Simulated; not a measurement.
Values are calculated unless marked as measured or tabulated.
Ac II, 88 electrons, occupied as [Rn] 6d1 7s1 (not the ground configuration). Level of theory: scalar-relativistic Kohn-Sham, r2SCAN, spin-unpolarised, spherical densities, finite nucleus; meta-GGA in the generalised Kohn-Sham scheme; Fermi nuclear charge, rms radius 5.6697 fm (a radial shooting solver on a logarithmic mesh with Libxc functionals).

Unscreened Slater integrals over Kohn-Sham orbitals (cm^-1).

| integral | value |
|---|---|
| F0(6d,6d) | 62095 |
| F2(6d,6d) | 32336 |
| F4(6d,6d) | 21319 |
| F0(6d,7s) | 53302 |
| G2(6d,7s) | 20676 |
| F0(6d,6p) | 74038 |
| F2(6d,6p) | 33411 |
| G1(6d,6p) | 34800 |
| G3(6d,6p) | 21765 |
| F0(6d,6s) | 76881 |
| G2(6d,6s) | 16571 |
| F0(7s,7s) | 48512 |
| F0(7s,6p) | 59108 |
| G1(7s,6p) | 5876.9 |
| F0(7s,6s) | 60525 |
| G0(7s,6s) | 2623.3 |
| F0(6p,6p) | 100300 |
| F2(6p,6p) | 54807 |
| F0(6p,6s) | 109320 |
| G1(6p,6s) | 68723 |
| F0(6s,6s) | 122560 |

Derived for the open shells (J is the average intra-shell exchange parameter used in DFT+U). 6d: Racah B = F2/49 - 5 F4/441 = 418.2 cm^-1, C = 35 F4/441 = 1692 cm^-1, C/B = 4.05, F4/F2 = 0.659, J = (F2 + F4)/14 = 3832 cm^-1.

Timing: the calculation behind this took 0.15 s of wall time on one thread (processor not recorded).
